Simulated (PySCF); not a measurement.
GaP (SMILES [P]=[Ga]), triplet, at a GFN2-xTB geometry (such geometries of metal compounds can be far from the true shape). Base run: PySCF with CASSCF(4,4)/def2-SVP.

Here is a job for PySCF.
```python
from pyscf import gto, scf, mcscf
import numpy

mol = gto.Mole()
mol.atom = '''
    Ga   -0.000000   -0.000000   -0.746693
    P     0.000000    0.000000    1.543165
'''
mol.basis = 'def2-svp'
mol.charge = 0
mol.spin = 2
mol.verbose = 3
mol.build()

mf = scf.ROHF(mol)
mf.kernel()
mc = mcscf.CASSCF(mf, 4, 4)
mc.fix_spin_(ss=2.0)
mc.kernel()
occ = numpy.linalg.eigvalsh(mc.fcisolver.make_rdm1(mc.ci, mc.ncas, mc.nelecas))[::-1]
ss = mc.fcisolver.spin_square(mc.ci, mc.ncas, mc.nelecas)[0]
print('natural occupations', occ.round(4), ' <S^2>', round(ss, 4))
```

Each row names what was changed in the base input (with any setting that the change needs).

| change | ΔE vs base (mEh) | natural occupations | <S^2> of the state |
|---|---|---|---|
| base | 0.000 | 1.94 1.00 1.00 0.06 | 2.00 |
| fix_spin_ = off | 0.000 | 1.94 1.00 1.00 0.06 | 2.00 |
| orbitals = fixed (CASCI); correction = SC-NEVPT2 | -294.8 | 2.00 1.00 1.00 0.00 | 2.00 |
| orbitals = fixed (CASCI) | 18.421 | 2.00 1.00 1.00 0.00 | 2.00 |
| active space = 8 electrons, 7 orbitals | -13.628 | 2.00 2.00 1.90 1.00 1.00 0.05 0.05 | 2.00 |
| active space = 8 electrons, 8 orbitals | ___ | ___ | 2.00 |
| correction = SC-NEVPT2 | ___ | 1.94 1.00 1.00 0.06 | 2.00 |
| conv_tol = 1e-5 | 0.000 | 1.94 1.00 1.00 0.06 | 2.00 |
| active space = 8 electrons, 9 orbitals | ___ | ___ | 2.00 |
| state_average = 2 states | 15.312 | - | - |
| solver = newton | 0.000 | 1.94 1.00 1.00 0.06 | 2.00 |

Task: What belongs in the gaps?

Result: 
- active space = 8 electrons, 8 orbitals, ΔE vs base (mEh): -30.323
- active space = 8 electrons, 8 orbitals, natural occupations: 1.99 1.98 1.90 1.00 1.00 0.05 0.05 0.03
- correction = SC-NEVPT2, ΔE vs base (mEh): -296.7
- active space = 8 electrons, 9 orbitals, ΔE vs base (mEh): -41.103
- active space = 8 electrons, 9 orbitals, natural occupations: 1.99 1.98 1.90 1.00 1.00 0.05 0.05 0.03 0.01

Active orbitals are taken around the Fermi level unless the row says otherwise; CASSCF can end in different local minima, and two programs can end on different orbitals. State-averaged rows give the lowest state.

Open shells are given as the SCF converged; they aren't shown to be the lowest states, and a large step between rows can be another state.
